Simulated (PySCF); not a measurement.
**Ionisation energy of Hs⁹⁵⁺ by level of theory**

Hs⁹⁵⁺ [Ne] 3s2 3p1 [3p1/2^1, M_J = 1/2] → Hs⁹⁶⁺ [Ne] 3s2, as a difference of total energies. Calculation: PySCF 2.14, in an uncontracted even-tempered set (17 s from 46 bohr⁻², ratio 2.4; 15 p from 60 bohr⁻², ratio 2.4; 4 d from 190 bohr⁻², ratio 2.6; 4 f from 290 bohr⁻², ratio 2.6); the two-component X2C-1e Hamiltonian. Correlated levels: 1s2 frozen; the 44 highest virtual spinors dropped. "Screened" scales the spin-orbit matrix elements by Boettger's factors to mimic the two-electron term; Breit and QED terms are absent.

```json
{"method": "GHF (spin-free)", "ionisation energy (eV)": "15846.7"}
{"method": "GMP2 (spin-free)", "ionisation energy (eV)": "15847.6"}
{"method": "GHF (screened spin-orbit)", "ionisation energy (eV)": "17735.8"}
{"method": "GMP2 (screened spin-orbit)", "ionisation energy (eV)": "17735.4"}
```

Breit and QED terms and the two-electron picture change are absent.

The spin-free rows lack the spin-orbit shift.

For comparison: 17700 ± 400 eV (theoretical estimate listed by NIST; NIST Atomic Spectra Database, ionization energies).
